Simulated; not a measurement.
One change: `CC([SiH3])CO` becomes `CC([SiH3])BF`.

PBE0-D4/def2-TZVP geometries, multiplicity 1. Each molecule was computed in one conformer, which needn't be the lowest.

```csv
property,`CC([SiH3])CO`
LUMO energy (B3LYP/def2-TZVPP) / eV,0.40
HOMO energy (B3LYP/def2-TZVPP) / eV,-7.69
HOMO–LUMO gap (PBE0/def2-TZVPP) / eV,8.60
HOMO–LUMO gap (B3LYP/def2-TZVPP) / eV,8.09
LUMO energy (ωB97M-V/def2-TZVPP) / eV,2.19
LUMO energy (PBE0/def2-TZVPP) / eV,0.68
```

What does the change do to each property? (An estimate is asked.)

The program gave:
```tsv
property	`CC([SiH3])BF`	shift
LUMO energy (B3LYP/def2-TZVPP) / eV	-1.02	-1.42
HOMO energy (B3LYP/def2-TZVPP) / eV	-8.20	-0.51
HOMO–LUMO gap (PBE0/def2-TZVPP) / eV	7.61	-0.99
HOMO–LUMO gap (B3LYP/def2-TZVPP) / eV	7.19	-0.90
LUMO energy (ωB97M-V/def2-TZVPP) / eV	1.11	-1.08
LUMO energy (PBE0/def2-TZVPP) / eV	-0.79	-1.47
```

With PBE0 the HOMO falls by 0.48 eV and the LUMO falls by 1.47 eV, so the gap narrows by about 0.99 eV. PBE moves the HOMO by -0.79 eV and ωB97M-V by -0.27 eV.

B3LYP here is the variant with VWN-RPA as its local correlation; programs differ in this.

Positive LUMOs are unbound, so they and the gaps depend on the basis.

Wall times of runs on species here (13 to 15 atoms): PBE0-D4/def2-TZVPP single point (2 runs), 3.2 to 4 s each; B97M-V/def2-TZVPP single point, 6 s; PBE0-D4/def2-TZVP relaxation (2 runs), 30 to 31 s each; PBE0-D4/def2-TZVP vibrational analysis, 2.5 min. They ran on 4 threads of Arm Neoverse V1 or Intel Xeon 6975P-C. The hosts were shared, so the times are rough. The program was a development build.
